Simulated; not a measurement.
`C[SiH](O)[GaH2]` + NH₃ → `[NH2][GaH2]` + `C[SiH2]O`  (cleavage of the Ga–Si bond)

Computed with an electronic-structure code on PBE0-D4/def2-TZVP structures; ΔE is electronic, products minus reactants. CBS: MP2 limit from def2 TZ/QZ plus the TZ coupled-cluster correction, frozen cores. This one scheme is used for every species. Functionals use def2-TZVPP. B3LYP here is the variant with VWN-RPA as its local correlation; programs differ in this. For Ga outer-core shells are correlated without core-valence functions, which leaves a few kJ/mol of doubt a bond. Scalar relativity is left out up to krypton. Each species was taken in one conformer, which may not be the lowest.

`C[SiH](O)[GaH2]`:

```xyz
11

C    -0.702   -1.106    0.968
Si    0.160   -0.289   -0.479
O     1.812   -0.474   -0.392
Ga   -0.091    2.121   -0.548
H    -1.785   -0.972    0.886
H    -0.503   -2.182    0.993
H    -0.378   -0.674    1.917
H    -0.351   -0.953   -1.721
H     2.166   -1.358   -0.499
H    -0.252    2.963    0.776
H    -0.075    2.926   -1.902
```

NH₃:

Cartesian coordinates in Å:
```
N 0.148 0.072 -0.229
H -0.840 -0.015 -0.433
H 0.452 -0.816 0.152
H 0.239 0.759 0.510
```

`[NH2][GaH2]`:

Cartesian coordinates in Å:
```
N -0.179 -0.678 -0.646
Ga 0.162 0.612 0.583
H 0.519 -1.082 -1.246
H -1.089 -1.074 -0.809
H 1.639 1.105 0.693
H -1.052 1.117 1.425
```

`C[SiH2]O`:

```xyz
9

C    -0.875    0.282    0.729
Si    0.245   -0.072   -0.717
O     1.841   -0.092   -0.295
H    -1.916    0.331    0.398
H    -0.620    1.238    1.195
H    -0.805   -0.499    1.490
H     0.132    0.997   -1.739
H    -0.149   -1.378   -1.324
H     2.146   -0.807    0.264
```

```csv
level,ΔE (kcal/mol),difference from CCSD(T)/CBS
LDA (SPW92),-12.6,0.8
r2SCAN-D4,-12.9,0.5
r2SCANh-D4,-12.7,0.7
BHLYP-D4,-12.4,1.0
PBE,-10.5,2.9
revPBE,-10.0,3.4
r2SCAN,-13.1,0.3
B3LYP,-13.2,0.2
RPA@PBE/def2-TZVPP,-13.4,0.0
SCS-MP2/def2-QZVPP,-15.3,-1.9
CCSD(T)/CBS,-13.4,0
```

Largest T1 diagnostic among the species: 0.014.

The D4 term adds +1.3 kcal/mol with B3LYP and +0.8 kcal/mol with PBE0; it sums over pairs of atoms, weighted by their polarisabilities, and B3LYP, whose exchange is more repulsive, gets the larger term. From BLYP to BHLYP (50 % exact exchange), in def2-TZVPP and without D4, ΔE moves by −1.0 kcal/mol.

CCSD(T)/CBS has its own doubt, a few kJ/mol and more with outer-core shells, so smaller differences from it don't rank the levels.

Wall times of runs on species here (4 to 11 atoms): PBE0-D4/def2-TZVPP single point (4 runs), 0.45 to 6.5 s each; r2SCAN-D4/def2-TZVPP single point (4 runs), 0.7 to 9.5 s each; r2SCANh-D4/def2-TZVPP single point (4 runs), 0.7 to 11 s each; PBE0-D4/def2-TZVP relaxation (4 runs), 2.3 s to 1.9 min each; CCSD(T)/def2-TZVPP single point (4 runs), 1.6 s to 12 min each; PBE0-D4/def2-TZVP vibrational analysis (4 runs), 7.5 s to 4.6 min each. They ran on 2 to 4 threads of various AMD EPYC and Arm Neoverse processors (where recorded). Some hosts were shared, so the times are rough. The program was a development build.
